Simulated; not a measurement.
Program: an electronic-structure code. Geometries: PBE0-D4/def2-TZVP. ΔE: electronic, gas phase. CBS: MP2 limit from def2 TZ/QZ plus the TZ coupled-cluster correction, frozen cores. Functionals use def2-TZVPP. B3LYP here is the variant with VWN-RPA as its local correlation; programs differ in this. Elements past krypton have def2 core potentials. For W outer-core shells are correlated without core-valence functions, which leaves a few kJ/mol of doubt a bond. Each species was taken in one conformer, which may not be the lowest.

`[NH]=[W](=[NH])([NH2])[F]` + `CBC(C)C` → `[CH3][W](=[NH])(=[NH])[F]` + `CBC(C)N`  (redistribution)

```csv
level,ΔE (eV)
B3LYP-D4,1.11
SCS-MP2/def2-QZVPP,1.11
```

Question: What does CCSD(T)/CBS give? (Best estimate.)

Answer: Computed: +1.10 eV. The listed levels differ from it by 0.01, 0.01 eV.

Largest T1 diagnostic among the species: 0.020.

CCSD(T)/CBS has its own doubt, a few kJ/mol and more with outer-core shells, so smaller differences from it don't rank the levels.

Wall-clock times of runs on species here: CCSD(T)/def2-TZVPP single point (4 runs), 18 s to 15 min each. They ran on 2 to 4 threads of Arm Neoverse V1 (where recorded), plus one NVIDIA H100 GPU for one of the runs. Some shared hosts and GPUs; development build.
